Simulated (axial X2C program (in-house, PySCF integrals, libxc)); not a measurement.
**Which molecule has these constants?**

Calculated with an in-house all-electron X2C program for linear molecules (integrals from PySCF), spin-free (one-electron X2C) or two-component (2c: spin–orbit coupling with atomic mean-field Coulomb and Gaunt terms, which also bring small scalar terms), in Dyall basis sets with cores contracted in-house; open shells are unrestricted.

A two-component PBE0 calculation in a Dyall 3-zeta basis gave Re = 2.067 Å, ωe = 497.7 cm⁻¹, De = 3.87 eV, dipole magnitude 3.75 D, Ω = 1/2.

Which molecule is it?
A. WF
B. TaF
C. AtF
D. PbF
E. HfF

D. The others have AtF 2.050 Å and 522.4 cm⁻¹ (Ω = 0); HfF 1.852 Å and 677.6 cm⁻¹ (Ω = 3/2); WF 1.884 Å and 644.9 cm⁻¹ (Ω = 5/2); TaF 1.805 Å and 721.8 cm⁻¹ (Ω = 1).

Each entry is the lowest single determinant of a limited PBE0 search at one distance. De goes to single-determinant-based atoms at the same level (for ions the charge split of lowest energy) and is withheld (n/a) where an atom does not fit its ground term or J level. Main or longest-lived isotopes. One determinant is a doubtful description, or other states lie close, for WF, TaF; these need not be ground states, and all values refer to the states named. Some open-shell Ω = 0 determinants are out of reach, so the Ω given for TaF need not be the lowest component. With several unpaired electrons the Ω given is that of one determinant, not necessarily of the lowest component. Some light 2c atoms are not at their ground J level, so De misses part of their lowering (0.04 eV or less). The functionals have no current term, which raises determinants with orbital currents.

Run times: 5 timed runs behind this (inputs of 2 atoms) took 8 to 25 s of wall time each (median 15 s), on 1 to 2 threads of various Arm Neoverse and Intel Xeon processors. The hosts were shared, so the times are rough.
